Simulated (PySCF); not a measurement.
This PySCF input asks for the NMR shieldings of `CC(C)c1cnc([SiH3])cp1`, C7H12NPSi; the geometry comes from GFN2-xTB.

```python
import basis_set_exchange as bse
import numpy as np
from pyscf import gto, dft
from pyscf.prop import nmr

atoms = """
C    -2.797338    0.643199    0.684348
C    -1.964262   -0.534914    0.180659
C    -2.475552   -1.013949   -1.178215
C    -0.511579   -0.144341    0.072716
C     0.446496   -0.843324    0.784404
N     1.753232   -0.653080    0.800035
C     2.322381    0.305483    0.079383
Si    4.211503    0.368179    0.229520
C     1.628283    1.183938   -0.737761
P    -0.085864    1.192174   -0.974123
H    -2.729771    1.475739   -0.015035
H    -2.436942    0.977557    1.655509
H    -3.842209    0.356781    0.782968
H    -2.050970   -1.359302    0.898385
H    -2.407043   -0.208442   -1.908599
H    -1.881575   -1.854091   -1.533315
H    -3.513740   -1.329883   -1.104309
H     0.119041   -1.662515    1.421626
H     4.615077    1.777417    0.289536
H     4.786294   -0.232122   -0.978204
H     4.608330   -0.356724    1.428429
H     2.195797    1.931605   -1.279592
"""
names = dict.fromkeys(["C", "N", "Si", "P", "H"], "pcSseg-1")
basis = {el: gto.basis.parse(bse.get_basis(n, elements=[el], fmt="nwchem")) for el, n in names.items()}
mol = gto.M(atom=atoms, basis=basis, charge=0, verbose=0)
mf = dft.RKS(mol, xc="PBE0")
mf.grids.level = 2
mf.grids.alignment = dft.numint.BLKSIZE   # the property module wants whole blocks of grid points
mf.conv_tol = 1e-9
mf.kernel()

calc = nmr.RKS(mf)   # GIAO
C = mf.mo_coeff
Co = C[:, mf.mo_occ > 0]
resp = mf.gen_response(singlet=True, hermi=2)
def vind(x):   # induced exchange potential for any number of trial vectors
    d = np.einsum("pi,xij,qj->xpq", C, 2 * x.reshape(-1, C.shape[1], Co.shape[1]), Co, optimize=True)
    return np.einsum("xpq,pi,qj->xij", resp(d - d.transpose(0, 2, 1)), C, Co, optimize=True).ravel()
mo1, _ = nmr.rhf.solve_mo1(calc, with_cphf=vind)
sigma = calc.kernel(mo1)
for i, s in enumerate(sigma):   # ppm
    print("%2d %-2s %9.2f" % (i, mol.atom_pure_symbol(i), np.trace(s) / 3))
```

**Question.** What does it print?

**Answer.** 
```
 0 C     155.21
 1 C     145.03
 2 C     153.89
 3 C       1.04
 4 C      33.08
 5 N    -116.42
 6 C      19.84
 7 Si    417.13
 8 C      23.51
 9 P      60.16
10 H      30.00
11 H      30.22
12 H      30.20
13 H      28.88
14 H      30.17
15 H      30.23
16 H      30.19
17 H      22.47
18 H      27.07
19 H      26.99
20 H      27.11
21 H      22.40
```

These numbers come from an equivalent density-fitted implementation of the same equations, which agrees with the script to about 0.01 ppm for H and up to a few tenths of a ppm for heavy atoms, so last digits may differ.

**Question.** Turn these shieldings into chemical shifts. Shifts are taken against calculated references (same method and geometry level): 13C (σref 186.93), 29Si (σref 349.16), 1H (σref 31.72) vs TMS; NH3 for 15N (σref 267.73); H3PO4 for 31P (σref 318.38).

**Answer.** Averaging equivalent atoms: C 3: 185.9; C 6: 167.1; C 8: 163.4; C 4: 153.8; C 1: 41.9; C 0/2: 32.4; N 5: 384.1; Si 7: -68.0; P 9: 258.2; H 21: 9.32; H 17: 9.25; H 18/19/20: 4.66; H 13: 2.84; H 10/11/12/14/15/16: 1.55 ppm. Experimental scales use liquid or dissolved standards, which lie at an offset from isolated NH3 (liquid NH3: subtract about 20 ppm) and H3PO4. Unscaled 15N shifts of sp2 nitrogen come out 20 to 40 ppm too high even then.

Size and cost of the density-fitted run: 244 basis functions, 46 s wall time on 1 thread of an AMD EPYC 9R45 96-Core, shared host; peak memory 1.1 GiB.
